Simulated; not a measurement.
Input:
A basis named .json is the Basis Set Exchange file of that set.

Input:
```yaml
crystal:
  periodic: [false, false, false]
  atoms:
    - {symbol: S, position_ang: [0.00303761, -0.00614235, 0.36569188]}
    - {symbol: O, position_ang: [0.01672100, 1.24449272, -0.34505602]}
    - {symbol: O, position_ang: [-0.02279623, -1.23220801, -0.38632774]}
basis:
  gaussian:
    orbitals: cc-pwCVTZ.json
magnetization: {spin_polarized: false}
correlation: {method: ccsd_t, frozen_orbitals: {O: 0, S: 1}}
```

Task: What final total energy does it print?

Result: -548.37663 Eh (CCSD(T,core; 1s of Na to Cl frozen)/cc-pwCVTZ). The basis has 145 functions.
